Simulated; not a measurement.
Reaction (ligand exchange at the Al–F bond): `C[N](C)[AlH][F]` + NH₃ → `C[N](C)[AlH][NH2]` + H–F

Computed with an electronic-structure code on PBE0-D4/def2-TZVP structures; ΔE is electronic, products minus reactants. CCSD(T)/CBS is the MP2 limit (def2-TZVPP, def2-QZVPP) plus CCSD(T) − MP2 in def2-TZVPP, frozen cores. This one scheme is used for every species. DFT in def2-TZVPP. B3LYP here is the variant with VWN-RPA as its local correlation; programs differ in this. HSE06 is defined as in plane-wave codes. One conformer a species, not always the lowest.

Problem. Is it downhill or uphill in electronic energy at CCSD(T)/CBS, and by how much? (Best estimate.)

Solution. Computed: Uphill: ΔE = +102.1 kJ/mol.

Problem. What do these levels give: revPBE-D4, BLYP-D4, r2SCAN0-D4, B2PLYP, PBE, BLYP, B3LYP, HSE06, BHLYP, RPA@PBE/def2-TZVPP, CCSD(T)/def2-TZVPP, MP2/def2-QZVPP? (Best estimate.)

Solution. The calculation gave: revPBE-D4 98.2, BLYP-D4 105.8, r2SCAN0-D4 104.0, B2PLYP 108.5, PBE 104.2, BLYP 112.9, B3LYP 110.7, HSE06 102.4, BHLYP 110.9, RPA@PBE/def2-TZVPP 103.4, CCSD(T)/def2-TZVPP 102.6, MP2/def2-QZVPP 101.9 kJ/mol.

Largest T1 diagnostic among the species: 0.012.

At CCSD(T), def2-SVP lies +8.2 kJ/mol from the extrapolated value and def2-TZVPP +0.6 kJ/mol. Leaving LDA and LC-ωPBE aside and taking each functional with its dispersion term where it has one, the values, not all of them listed here, spread over 11.4 kJ/mol, from revPBE-D4 to B97M-V. LDA lies −8.3 kJ/mol from PBE without D4. The D4 term adds −5.5 kJ/mol with B3LYP and −3.1 kJ/mol with PBE0; it sums over pairs of atoms, weighted by their polarisabilities, and B3LYP, whose exchange is more repulsive, gets the larger term.

Wall-clock times of runs on species here (2 to 14 atoms): LC-wPBE/def2-TZVPP single point, 0.75 s on 2 threads; PBE-D4/def2-TZVPP single point (4 runs), 0.2 to 2.2 s each on 2 to 4 threads; CCSD(T)/def2-QZVPP single point (2 runs), 0.75 to 10 s each on 2 threads; PBE0-D4/def2-TZVP vibrational analysis (4 runs), 1.2 s to 2.2 min each on 2 to 4 threads. They ran on various AMD EPYC, Arm Neoverse and Intel Xeon processors (where recorded). Some hosts were shared, so the times are rough. The program was a development build.
